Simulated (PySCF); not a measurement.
## Finite-field polarisability of N²⁺ (nitrogen, charge +2)

[He] 2s2 2p1, 2P determinant. Calculation: PySCF 2.14, in ANO-RCC-VTZP (4s3p2d1f, 30 functions); scalar relativity by spin-free X2C-1e. Frozen: 1s2. Energy changes in a uniform field (μhartree):

```
axis  F (au)        HF       MP2      CCSD   CCSD(T)
   x  0.0084   -98.945   -90.874   -87.971   -87.906
   x  0.0168  -395.750  -363.560  -351.907  -351.643
   y   0.009   -99.861   -94.611   -90.855   -90.806
   y   0.018  -399.402  -378.426  -363.406  -363.212
```

By symmetry the remaining axis equals x.

Question: Derive α along x at CCSD(T) from the two fields.

Answer: With ΔE = −αF²/2 − γF⁴/24, α = −(16 ΔE(F) − ΔE(2F))/(6F²) = 2.492 bohr³.

Question: And the mean polarisability at each level?

Answer: The components xx, yy, zz at CCSD(T) are 2.492, 2.242, 2.492, the third axis being equal by symmetry to one of the two computed. Means: HF 2.692, MP2 2.496, CCSD 2.410, CCSD(T) 2.408 bohr³.

The basis has no added diffuse functions, which lowers α.
